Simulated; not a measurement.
Consider the formal exchange of groups at the Sb–Al bond: `[BH2][AlH][SbH2]` + `C[SiH2]O` → `C[SiH](O)[SbH2]` + `[BH2][AlH2]`.

Computed with an electronic-structure code on PBE0-D4/def2-TZVP structures; ΔE is electronic, products minus reactants. CBS: MP2 limit from def2 TZ/QZ plus the TZ coupled-cluster correction, frozen cores. This one scheme is used for every species. def2 core potentials past Kr. For Sb outer-core shells are correlated without core-valence functions, which leaves a few kJ/mol of doubt a bond. One conformer a species, not always the lowest.

`[BH2][AlH][SbH2]`:

Cartesian coordinates in Å:
```
B -0.429 -1.801 0.125
Al 0.460 -0.018 0.798
Sb -0.451 2.280 -0.188
H -1.449 -2.232 0.587
H 0.007 -2.422 -0.805
H 1.612 0.083 1.893
H 1.134 2.591 -0.753
H -0.883 1.520 -1.657
```

`C[SiH2]O`:

```xyz
9

C    -0.575   -0.899    0.488
Si    0.119    0.434   -0.615
O     0.846    1.648    0.237
H    -1.086   -1.657   -0.112
H    -1.295   -0.483    1.197
H     0.214   -1.399    1.055
H    -0.967    1.098   -1.377
H     1.085   -0.184   -1.569
H     1.660    1.444    0.696
```

`C[SiH](O)[SbH2]`:

```xyz
11

C     0.713   -0.459    1.098
Si    0.281   -0.042   -0.669
O     1.068    1.318   -1.192
Sb   -2.206    0.491   -1.038
H     0.166   -1.351    1.417
H     1.783   -0.663    1.203
H     0.448    0.361    1.768
H     0.641   -1.210   -1.531
H     2.027    1.300   -1.203
H    -2.297    1.267    0.483
H    -2.623   -1.012   -0.335
```

`[BH2][AlH2]`:

```xyz
6

B    -0.771    0.286   -0.751
Al    0.693   -0.257    0.675
H    -0.556    0.301   -1.932
H    -1.888    0.606   -0.449
H     0.865   -1.772    1.139
H     1.658    0.836    1.319
```

| species | SCS-MP2/def2-TZVPP energy (Eh) |
| --- | --- |
| `[BH2][AlH][SbH2]` | -509.25953 |
| `C[SiH2]O` | -405.83320 |
| `C[SiH](O)[SbH2]` | -645.98995 |
| `[BH2][AlH2]` | -269.08621 |

Q: Work out ΔE.

A: ΔE = (-645.98995) + (-269.08621) − (-509.25953) − (-405.83320) = 0.01657 Eh = +0.45 eV. CCSD(T)/CBS gives +0.44 eV.

Largest T1 diagnostic among the species: 0.014.

The D4 term adds −0.06 eV with B3LYP and −0.04 eV with PBE0; it sums over pairs of atoms, weighted by their polarisabilities, and B3LYP, whose exchange is more repulsive, gets the larger term. In def2-TZVPP, CCSD(T) changes the Hartree–Fock value by −0.04 eV (the triples alone add −0.00 eV) and MP2 changes it by −0.03 eV.

B3LYP here is the variant with VWN-RPA as its local correlation; programs differ in this.

Wall times of runs on species here (6 to 11 atoms): PBE0-D4/def2-TZVPP single point (4 runs), 0.65 to 3.5 s each on 2 to 4 threads; PBE0-D4/def2-TZVP relaxation (4 runs), 3.6 to 59 s each on 2 to 4 threads; CCSD(T)/def2-TZVPP single point (4 runs), 2.7 s to 4.1 min each on 2 to 4 threads; PBE0-D4/def2-TZVP vibrational analysis (3 runs), 16 s to 2.1 min each on 2 threads. They ran on Arm Neoverse V1 or Intel Xeon Platinum 8488C (where recorded). Some hosts were shared, so the times are rough. The program was a development build.
